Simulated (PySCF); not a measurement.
CH9AlSi2. Atoms are numbered in the order given.

```xyz
13

Al    -0.3451    -0.3276    -0.0280
C     -1.8109    -1.6273    -0.0704
H     -2.3339    -1.6542    -1.0405
H     -2.5650    -1.3388     0.6865
H     -1.4865    -2.6500     0.1824
Si    -0.3883     1.7021    -1.3926
H      0.7863     1.7337    -2.3228
H     -0.2887     2.9234    -0.5303
H     -1.6234     1.8399    -2.2268
Si     1.5861    -0.6192     1.4447
H      1.6880     0.5202     2.4127
H      2.8582    -0.6270     0.6526
H      1.5478    -1.8847     2.2433
```

Coordinates come from a ωB97X-D3(BJ)/def2-SVP optimisation. The structure was generated by enumeration; whether it is a known compound was not checked.

All values below come from PBE/def2-TZVP in PySCF.

ESP charges are fitted to the potential on shells at 1.4 to 2.0 van der Waals radii. Atomic charges (e):

| atom | Mulliken | ESP fit | Löwdin | meta-Löwdin | IAO |
|---|---|---|---|---|---|
| Al1 | 0.45 | 0.72 | 0.07 | 0.48 | 0.60 |
| C2 | -0.56 | -0.72 | -0.50 | -0.64 | -0.79 |
| H3 | 0.14 | 0.15 | 0.14 | 0.13 | 0.16 |
| H4 | 0.14 | 0.16 | 0.15 | 0.14 | 0.17 |
| H5 | 0.14 | 0.15 | 0.14 | 0.13 | 0.16 |
| Si6 | -0.11 | -0.22 | 0.06 | 0.04 | 0.09 |
| H7 | -0.02 | 0.00 | -0.02 | -0.05 | -0.08 |
| H8 | -0.02 | 0.00 | -0.02 | -0.05 | -0.08 |
| H9 | -0.02 | 0.00 | -0.02 | -0.06 | -0.08 |
| Si10 | -0.11 | -0.22 | 0.06 | 0.04 | 0.09 |
| H11 | -0.02 | -0.01 | -0.02 | -0.05 | -0.08 |
| H12 | -0.02 | 0.00 | -0.02 | -0.05 | -0.08 |
| H13 | -0.02 | 0.00 | -0.02 | -0.06 | -0.08 |
